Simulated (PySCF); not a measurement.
The aim was a calculation of C3H8Be, singlet, at a GFN2-xTB geometry (such geometries of metal compounds can be far from the true shape) with PySCF with PBE0/6-31G, IEF-PCM(water).

PySCF was given this input:
```python
from pyscf import gto, scf, dft, solvent

mol = gto.Mole()
mol.atom = '''
    Be   -0.09609643    0.31338458    1.67627685
    H     0.11096124    0.04054753    2.90814812
    C    -0.32643018    0.40932251   -0.01290302
    C    -0.58939018   -1.10978654   -0.02204332
    C     0.88808321    0.70266588   -0.90197914
    H    -1.18483585    0.87412947   -0.50774367
    H    -0.65111081   -1.48924953   -1.04507829
    H     0.21039475   -1.66391743    0.47360983
    H    -1.52508821   -1.35778445    0.47802281
    H     1.07669531    1.77268068   -0.95881171
    H     0.72698957    0.33286012   -1.91811175
    H     1.78680257    0.22398417   -0.51358979
'''
mol.basis = '6-31g'
mol.verbose = 4
mol.build()

mf = dft.RKS(mol)
mf.xc = 'pbe0'
mf = mf.PCM()
mf.with_solvent.method = 'IEF-PCM'
mf.with_solvent.eps = 'water'
mf.kernel()
```

Output, abridged:

```
DIIS = <class 'pyscf.scf.diis.CDIIS'>
diis_start_cycle = 1
diis_space = 8
diis_damp = 0
SCF conv_tol = 1e-09
SCF conv_tol_grad = None
SCF max_cycles = 50
direct_scf = True
direct_scf_tol = 1e-13
XC library pyscf.dft.libxc version 7.1.2
    S. Lehtola, C. Steigemann, M. J. T. Oliveira, and M. A. L. Marques,  SoftwareX 7, 1–5 (2018)
XC functionals = pbe0
    C. Adamo and V. Barone,  J. Chem. Phys. 110, 6158 (1999)
    M. Ernzerhof and G. E. Scuseria,  J. Chem. Phys. 110, 5029 (1999)
radial grids:
    Treutler-Ahlrichs [JCP 102, 346 (1995); DOI:10.1063/1.469408] (M4) radial grids

becke partition: Becke, JCP 88, 2547 (1988); DOI:10.1063/1.454033
pruning grids: <function nwchem_prune>
grids dens level: 3
symmetrized grids: False
atomic radii adjust function: <function treutler_atomic_radii_adjust>
small_rho_cutoff = 0
******** <class 'pyscf.solvent.pcm.PCM'> (In testing) ********

WARN: PCM is an experimental feature. It is still in testing.
Features and APIs may be changed in the future.

lebedev_order = 29 (302 grids per sphere)
eps = water
frozen = False
Set gradient conv threshold to 3.16228e-05
Initial guess from minao.
tot grids = 134544
Traceback (most recent call last):
  File "input.py", line 27, in <module>
  File "<string>", line 2, in kernel
  File "site-packages/pyscf/scf/hf.py", line 2099, in scf
  File "site-packages/pyscf/scf/hf.py", line 132, in kernel
  File "site-packages/pyscf/solvent/_attach_solvent.py", line 88, in get_veff
  File "site-packages/pyscf/solvent/ddcosmo.py", line 764, in kernel
  File "site-packages/pyscf/solvent/pcm.py", line 470, in _get_vind
  File "site-packages/pyscf/solvent/pcm.py", line 433, in build
TypeError: unsupported operand type(s) for -: 'str' and 'float'
```

Why isn't this the intended calculation, and what should change?

Eps was given the solvent's name. The program stops before any SCF cycle: `TypeError: unsupported operand type(s) for -: 'str' and 'float'`. Mend: 78.3553.
```diff
 mf.with_solvent.method = 'IEF-PCM'
-mf.with_solvent.eps = 'water'
+mf.with_solvent.eps = 78.3553
 mf.kernel()
```
The mended run converges to -133.63572 Eh.
